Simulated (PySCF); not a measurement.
# What settings do to a single point of ReO3F

The sound run of ReO3F (singlet) uses PySCF 2.14.0, RKS PBE, Re def2-SVP with ECP60, O def2-SVP, F def2-SVP; non-relativistic Hamiltonian with scalar-relativistic core potentials where named; density fitting; no spin-orbit coupling, grid (50, 194), threshold 1e-8 Eh and 55 cycles, at the relaxed geometry:

```xyz
5

Re   -0.0037    0.0037   -0.0037
O     1.0044    0.9538    1.0044
O    -0.9538   -1.0044    1.0044
O     1.0044   -1.0044   -0.9538
F    -1.0813    1.0813   -1.0813
```

There Re1 has a Mulliken charge of 1.14 e and the dipole about the centre of mass is 1.21 D. Each run below changes one thing and starts from free metal ions and neutral atoms unless it says otherwise; with 55 cycles, smearing, a level shift and second-order steps follow where DIIS fails, and their cycles count. Energy shifts count from the sound run.

```tsv
change	outcome	cycles	energy shift (eV)	largest force component (eV/Å)	charge on Re1 (e)	dipole about the centre of mass (D)
start from a density of up to 30 smeared cycles (not counted)	converged	8	0.0000	0.01	1.14	1.21
spin (2S) set to 12, limit 75 cycles	converged	23	39.32	11.91	-0.89	1.93
```

Task: One further run converged with energy shift (eV) 1.41, largest force component (eV/Å) 4.80, charge on Re1 (e) 1.14, dipole about the centre of mass (D) 1.42. Which change was it?
A. all coordinates × 0.94
B. threshold 1e-06
C. grid (15, 26)

Result: A.

Task: And the other changes listed?

Result: 
```csv
change,outcome,cycles,energy shift (eV),largest force component (eV/Å),charge on Re1 (e),dipole about the centre of mass (D)
threshold 1e-06,converged,8,0.0000,0.01,1.14,1.21
"grid (15, 26)",converged,11,1.85,1.26,1.12,1.19
```

Unsound on purpose, so not properties of the compound: spin (2S) set to 12, limit 75 cycles; grid (15, 26).

Forces carry noise of the integration grid, about 0.01 to 0.03 eV/Å.

Run times: 7 timed runs behind this (inputs of 5 atoms) needed 2.4 to 17 s of wall time each (median 3 s), on 2 threads of Arm Neoverse V1. The hosts were shared with other jobs, which can slow a run.
